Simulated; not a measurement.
Harmonic frequencies (cm⁻¹) at PBE0-D4/def2-TZVP from the program: 42, 98, 114, 171, 215, 275, 426, 567, 605, 790, 812, 915, 922, 931, 1310, 1463, 1469, 2257, 3081, 3183, 3190.

Each molecule was computed in one conformer, which needn't be the lowest.

Task: Which molecule is it?
A. `C[Si](F)(Cl)[SeH]`
B. `CS[Si](F)(F)F`
C. `C[Se][SiH](F)Cl`
D. `C=C[SiH](F)Br`

Result: C.

Wall times of runs on species here: PBE0-D4/def2-TZVP vibrational analysis (4 runs), 88 s to 5.4 min each. They ran on 2 to 4 threads of various AMD EPYC and Arm Neoverse processors (where recorded), plus one NVIDIA H100 GPU for one of the runs. Some shared hosts and GPUs; development build.
